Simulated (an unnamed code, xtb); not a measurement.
## Isomers of C6H3Ga in order of energy

4 gas-phase structures of C6H3Ga, from a drawn sample of its isomers (lower ones may exist). Each was relaxed with GFN2-xTB:

A. a singlet given by its coordinates
B. a singlet given by its coordinates
C. `C#[C][Ga]([C]#C)[C]#C`, a singlet
D. `C#CC#CC#[C][GaH2]`, a singlet

B (Å):

```yaml
atoms:
  - { symbol: C, position_ang: [1.9323, 1.3672, 0.0832] }
  - { symbol: C, position_ang: [1.1084, 1.0763, -0.7500] }
  - { symbol: C, position_ang: [0.1847, 0.7522, -1.6820] }
  - { symbol: C, position_ang: [-0.6698, 0.4237, -2.4875] }
  - { symbol: C, position_ang: [-1.5590, 0.1804, -3.5321] }
  - { symbol: C, position_ang: [-2.5719, -0.6999, -3.4125] }
  - { symbol: Ga, position_ang: [-1.7124, 0.9962, -5.5274] }
  - { symbol: H, position_ang: [2.6521, 1.6171, 0.8027] }
  - { symbol: H, position_ang: [-3.2502, -0.8601, -4.2576] }
  - { symbol: H, position_ang: [-2.7878, -1.2889, -2.5292] }
```

Close contacts (Å): C1–C2 1.21, C2–C3 1.35, C3–C4 1.22, C4–C5 1.39, C5–C6 1.35, C5–Ga7 2.16, C1–H8 1.05, C6–H9 1.10, C6–H10 1.08.

A (Å):

```xyz
10

C     1.8021   -0.4717    0.0082
C     1.0331   -0.1353   -0.8583
C     0.1753    0.2488   -1.8342
C    -0.6050    0.5905   -2.7061
C    -1.4166    1.0362   -3.7693
C    -2.7306    0.7227   -3.8052
Ga   -3.2080   -0.4564   -2.0586
H     2.4684   -0.7672    0.7609
H    -0.8875    1.6289   -4.5181
H    -3.2588    1.1215   -4.6789
```

Close contacts (Å): C1–C2 1.21, C2–C3 1.35, C3–C4 1.22, C4–C5 1.41, C5–C6 1.35, C6–Ga7 2.16, C1–H8 1.05, C5–H9 1.09, C6–H10 1.10.

Problem. Estimate their order in r2SCAN-D4/def2-SVP energy at these geometries, lowest first.

Solution. Calculated order at r2SCAN-D4/def2-SVP: B (0.0), A (16.0), D (75.2), C (95.8) kJ/mol.

Energies above the lowest of each column, in kJ/mol; the last columns are at PBE0-D4/def2-SVP geometries and were run for some of them only (a dash: not run or not comparable):

```json
{"structure": "B", "GFN2-xTB": "0.0", "HF/STO-3G": "169.3", "r2SCAN-D4/def2-SVP": "0.0", "PBE0-D4/def2-SVP": "0.0", "CCSD(T)/def2-SVP + ΔMP2/def2-TZVPP": "0.0"}
{"structure": "A", "GFN2-xTB": "4.7", "HF/STO-3G": "167.8", "r2SCAN-D4/def2-SVP": "16.0", "PBE0-D4/def2-SVP": "14.4", "CCSD(T)/def2-SVP + ΔMP2/def2-TZVPP": "9.9"}
{"structure": "D", "GFN2-xTB": "125.2", "HF/STO-3G": "74.8", "r2SCAN-D4/def2-SVP": "75.2", "PBE0-D4/def2-SVP": "–", "CCSD(T)/def2-SVP + ΔMP2/def2-TZVPP": "–"}
{"structure": "C", "GFN2-xTB": "225.2", "HF/STO-3G": "0.0", "r2SCAN-D4/def2-SVP": "95.8", "PBE0-D4/def2-SVP": "105.8", "CCSD(T)/def2-SVP + ΔMP2/def2-TZVPP": "13.7"}
```

CCSD(T)/def2-SVP + ΔMP2/def2-TZVPP puts B lowest of those it was run on; HF/STO-3G picks C. Some further structures that were screened fall inside this span and aren't listed. Frequencies (GFN2-xTB) were run for A, B, C alone. The ΔMP2 step shifts differences by up to 25.9 kJ/mol, which makes them less sure. ΔMP2 is the change of the MP2 energy from the smaller to the larger basis.

Over these structures GFN2-xTB departs from r2SCAN-D4/def2-SVP by 47.7 kJ/mol on average once a common shift is removed. The r2SCAN-D4/def2-SVP energy: about 2.2 s on a shared host (unnamed code).

Hardware for the timed runs behind this: 2 threads of Arm Neoverse V2. The machines were shared with other jobs. The unnamed code was a development build.
